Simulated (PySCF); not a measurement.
Isomers of C2H11OPSi2.

All values: CAM-B3LYP/def2-SVPD (PySCF) at PBE0-D3(BJ)/def2-SVP geometries, gas phase, one conformer each. Core orbitals are frozen in the response; Δα² is half the sum of the squared differences of the principal polarisabilities.

Problem. Rank by mean static polarisability, lowest first.
A. `[CH3:1][O:2][C@@H:3]([SiH3:4])[SiH2:5][PH2:6]` with C1–O2–C3–Si4 88°, O2–C3–Si5–P6 50°, C3–Si5–P6–H -171° and -77°
B. `[CH3:1][O:2][SiH2:3][PH:4][SiH2:5][CH3:6]` with C1–O2–Si3–P4 -57°, O2–Si3–P4–Si5 168°, Si3–P4–Si5–C6 44°
C. `[CH3:1][CH2:2][O:3][Si@H:4]([SiH3:5])[PH2:6]` with C1–C2–O3–Si4 -169°, C2–O3–Si4–Si5 180°, O3–Si4–P6–H -178° and 87°
D. `[CH3:1][O:2][CH2:3][Si@@H:4]([SiH3:5])[PH2:6]` with C1–O2–C3–Si4 180°, O2–C3–Si4–Si5 46°, C3–Si4–P6–H 80° and 174°

Solution. B (16.55 Å³), A (16.90 Å³), C (17.18 Å³), D (17.43 Å³).

Problem. Rank by vertical ionisation energy (ΔSCF), lowest first.
A. `[CH3:1][CH2:2][O:3][Si@H:4]([SiH3:5])[PH2:6]` with C1–C2–O3–Si4 -169°, C2–O3–Si4–Si5 180°, O3–Si4–P6–H -178° and 87°
B. `[CH3:1][CH2:2][O:3][SiH2:4][SiH2:5][PH2:6]` with C1–C2–O3–Si4 180°, C2–O3–Si4–Si5 180°, O3–Si4–Si5–P6 179°, Si4–Si5–P6–H 47° and -47°
C. `[CH3:1][O:2][CH2:3][Si@@H:4]([SiH3:5])[PH2:6]` with C1–O2–C3–Si4 180°, O2–C3–Si4–Si5 46°, C3–Si4–P6–H 80° and 174°

Solution. A (9.08 eV), B (9.24 eV), C (9.49 eV).

Problem. Rank by HOMO–LUMO gap, lowest first.
A. `[CH3:1][CH2:2][O:3][SiH2:4][SiH2:5][PH2:6]` with C1–C2–O3–Si4 180°, C2–O3–Si4–Si5 180°, O3–Si4–Si5–P6 179°, Si4–Si5–P6–H 47° and -47°
B. `[CH3:1][CH2:2][O:3][Si@H:4]([SiH3:5])[PH2:6]` with C1–C2–O3–Si4 -169°, C2–O3–Si4–Si5 180°, O3–Si4–P6–H -178° and 87°
C. `[CH3:1][O:2][C@@H:3]([SiH3:4])[SiH2:5][PH2:6]` with C1–O2–C3–Si4 88°, O2–C3–Si5–P6 50°, C3–Si5–P6–H -171° and -77°
D. `[CH3:1][O:2][CH2:3][Si@@H:4]([SiH3:5])[PH2:6]` with C1–O2–C3–Si4 180°, O2–C3–Si4–Si5 46°, C3–Si4–P6–H 80° and 174°

Solution. A (9.08 eV), B (9.21 eV), C (9.46 eV), D (9.60 eV).

All values together:

```
                 SMILES  μ (D)  HOMO (eV)  LUMO (eV)  α (Å³)  Δα (Å³)  ΔSCF removal energy (eV)
    COC[Si@@H]([SiH3])P   1.59      -8.74       0.86   17.43     4.60                      9.49
       CO[SiH2]P[SiH2]C   0.76      -8.44       0.83   16.55     4.95                      9.10
       CCO[SiH2][SiH2]P   1.65      -8.50       0.58   17.28     7.10                      9.24
       CCO[SiH2]P[SiH3]   1.71      -8.64       0.76   16.59     4.40                      9.33
CO[C@@H]([SiH3])[SiH2]P   0.97      -8.52       0.94   16.90     5.40                      9.09
     CCO[Si@H]([SiH3])P   0.57      -8.39       0.82   17.18     4.00                      9.08
```

Conformers: `[CH3:1][O:2][CH2:3][Si@@H:4]([SiH3:5])[PH2:6]` with C1–O2–C3–Si4 180°, O2–C3–Si4–Si5 46°, C3–Si4–P6–H 80° and 174°; `[CH3:1][O:2][SiH2:3][PH:4][SiH2:5][CH3:6]` with C1–O2–Si3–P4 -57°, O2–Si3–P4–Si5 168°, Si3–P4–Si5–C6 44°; `[CH3:1][CH2:2][O:3][SiH2:4][SiH2:5][PH2:6]` with C1–C2–O3–Si4 180°, C2–O3–Si4–Si5 180°, O3–Si4–Si5–P6 179°, Si4–Si5–P6–H 47° and -47°; `[CH3:1][CH2:2][O:3][SiH2:4][PH:5][SiH3:6]` with C1–C2–O3–Si4 -94°, C2–O3–Si4–P5 157°, O3–Si4–P5–Si6 -31°; `[CH3:1][O:2][C@@H:3]([SiH3:4])[SiH2:5][PH2:6]` with C1–O2–C3–Si4 88°, O2–C3–Si5–P6 50°, C3–Si5–P6–H -171° and -77°; `[CH3:1][CH2:2][O:3][Si@H:4]([SiH3:5])[PH2:6]` with C1–C2–O3–Si4 -169°, C2–O3–Si4–Si5 180°, O3–Si4–P6–H -178° and 87°.

Time and hardware: 6 timed runs behind this (TDDFT CAM-B3LYP/def2-SVPD; inputs of 17 atoms) took 1.7 to 4.8 min of wall time each (median 3.8 min), on one thread (processor not recorded).
